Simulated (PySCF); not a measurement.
Ranking problems on computed properties.

All species are isolated and taken at one optimised geometry, non-relativistic unless stated; the electronic structure was computed with PySCF and density fitting.

The conformers computed, where there is a choice (atom-mapped SMILES and torsion angles):
- `[CH3:1][C:2](=[O:3])[CH2:4][P:5]([SiH3:6])[CH2:7][SiH3:8]`: C1–C2–C4–P5 118°, C2–C4–P5–Si6 59°, C4–P5–C7–Si8 174°
- `[CH2:1]=[CH:2][C:3]1=[CH:4][CH2:5][C@H:6]([O:7][CH:8]=[O:9])[C:10]1=[O:11]`: C1–C2–C3–C4 178°, C5–C6–O7–C8 131°, C6–O7–C8–O9 -4°
- `[CH3:1][CH2:2][CH2:3][C:4]1=[CH:5][CH:6]=[CH:7][CH2:8]1`: C1–C2–C3–C4 -179°, C2–C3–C4–C5 107°
- `[CH:1]#[C:2]/[C:3]([Cl:4])=[CH:5]\[C:6]([NH2:7])=[O:8]`: C3–C5–C6–N7 180°, H–N7–C6–C5 0°, H–N7–C6–C5 180°
- `[CH2:1]=[C:2]([CH3:3])/[CH:4]=[C:5](\[SiH3:6])[CH:7]([CH3:8])[CH3:9]`: C1–C2–C4–C5 172°, C4–C5–C7–C8 -98°
- `[CH2:1]=[N:2][c:3]1[cH:4][c:5]2[o:6][cH:7][cH:8][c:9]2[s:10]1`: C1–N2–C3–C4 -26°

The conformers of `C[C@@H]1C[Si@@](C)(P)O[SiH2]1` aren't listed.

(1) Rank by HOMO energy, lowest first (PBE0/pcSseg-1 at GFN2-xTB geometries).
A. `CCCC1=CC=CC1`
B. `CC(=O)CP([SiH3])C[SiH3]`
C. `O=CO[C@@H]1C(=O)C(=CC1)C=C`
D. `CC1=C(C)CC=CC1`

(2) Give the two extremes of that set in hartree.

(3) Rank by HOMO–LUMO gap, highest first (PBE0/pcSseg-1 at GFN2-xTB geometries).
A. `C=CC1=CC[C@H](OC=O)C1=O`
B. `C[C@@H]1C[Si@@](C)(P)O[SiH2]1`
C. `CCCC1=CC=CC1`
D. `C=CC#CC(C)(C)C`

(4) Rank by smallest rotational constant, highest first (GFN2-xTB).
A. `CCCC1=CC=CC1`
B. `CC1=C(C)CC=CC1`
C. `C=CC1=CC[C@H](OC=O)C1=O`
D. `C=C(C)/C=C(\[SiH3])C(C)C`
E. `C(P(CC(=O)C)[SiH3])[SiH3]`
F. `C(/C=C(/Cl)C#C)(N)=O`
G. `[SiH2]C[SiH3]` [radical]

(5) Rank by dipole moment, lowest first (PBE0/pcSseg-1 at GFN2-xTB geometries).
A. `C=C(C)/C=C(\[SiH3])C(C)C`
B. `C#C/C(Cl)=C\C(N)=O`
C. `C=CC1=CC[C@H](OC=O)C1=O`
D. `CCCC1=CC=CC1`
E. `C=Nc1cc2occc2s1`

Answers

(1) C (-7.24 eV), B (-6.75 eV), D (-6.26 eV), A (-6.03 eV).

(2) `C=CC1=CC[C@H](OC=O)C1=O`: -0.266 Eh; `CCCC1=CC=CC1`: -0.222 Eh.

(3) B (7.53 eV), D (6.12 eV), C (5.67 eV), A (5.32 eV).

(4) G (2.779 GHz), B (1.249 GHz), A (0.948 GHz), F (0.818 GHz), D (0.676 GHz), C (0.582 GHz), E (0.523 GHz).

(5) A (0.48 D), D (0.76 D), E (1.48 D), B (2.77 D), C (4.29 D).

Cost: 10 timed runs behind this (inputs of 10 to 25 atoms) took 13 s to 1.8 min of wall time each (median 57 s), on one thread of various AMD EPYC, Arm Neoverse and Intel Xeon processors (where recorded). Some hosts were shared with other jobs, which can slow a run.
